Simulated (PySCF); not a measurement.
**CH7FGeOSi**

CH7FGeOSi is a small molecule, neutral, singlet. The structure, one conformer, was relaxed in the gas phase by PBE0-D3(BJ)/def2-SVP. No frequency run checks that it is a minimum.

SMILES: [CH3][Ge]([OH])([F])[SiH3]

Coordinates in Å:
```
Ge1     0.340    0.416    0.074
Si2    -1.394    0.113   -1.525
C3      0.404   -0.749    1.623
O4      1.860    0.390   -0.841
F5      0.218    2.034    0.743
H6     -2.713    0.330   -0.858
H7     -1.226    1.076   -2.651
H8     -1.334   -1.289   -2.039
H9     -0.543   -0.689    2.178
H10     1.220   -0.436    2.292
H11     0.573   -1.791    1.315
H12     2.634    0.567   -0.294
```

Shieldings: GIAO PBE0/pcSseg-1. Shifts are against computed references at the same level: C TMS (σ 184.4 ppm), H TMS (σ 31.27 ppm), Si TMS (σ 352.0 ppm). Core levels by delta-SCF with SCAN, pcX-2 on the ionised atom and pcseg-1 elsewhere, spin-free X2C (2p3/2 is the spin-free 2p value less a third of a first-order spin-orbit splitting); from the vacuum level, for chosen atoms.

(1) Give the NMR and core-level values of the distinct atoms.

(2) By CAM-B3LYP/def2-SVPD (TDDFT singlets, Tamm-Dancoff triplets, ionisation by delta-SCF), where does absorption start, and what does vertical ionisation take?

Answers

(1) 
| atoms | bonded to | σ (ppm) | δ (ppm) | core level (eV) |
| --- | --- | --- | --- | --- |
| Ge1 | 1 C + 1 F + 1 O + 1 Si | 1197.0 | - | - |
| Si2 | 1 Ge + 3 H | 457.2 | -105.2 | 2p3/2 106.93 |
| C3 | 1 Ge + 3 H | 178.2 | 6.2 | 1s 290.60 |
| O4 | 1 Ge + 1 H | 268.2 | - | 1s 538.03 |
| F5 | 1 Ge | 333.6 | - | 1s 690.73 |
| H6 H7 H8 | 1 Si | 27.62 | 3.64 | - |
| H9 H10 H11 | 1 C | 30.65 | 0.61 | - |
| H12 | 1 O | 29.85 | 1.42 | - |

Values are those of this one static structure, with the three H of a rotating XH3 group averaged; atoms that internal rotation interchanges would show their mean in an NMR spectrum.

(2) The lowest singlet lies at 7.12 eV (f 0.016), the strongest of the first 6 at 8.19 eV (f 0.436), the lowest triplet at 6.38 eV; vertical ionisation takes 10.37 eV.

Shieldings and excitations lack spin-orbit coupling, which matters at and next to atoms heavier than Zn.

Time and hardware: 3 timed runs behind this (inputs of 12 atoms) took 19 s to 2.3 min of wall time each, on one thread of Arm Neoverse V1. Of these: PBE0/pcSseg-1 NMR shielding, 19 s; TDDFT CAM-B3LYP/def2-SVPD, 2.3 min. This isn't a like-for-like benchmark. The hosts were shared with other jobs, which can slow a run.
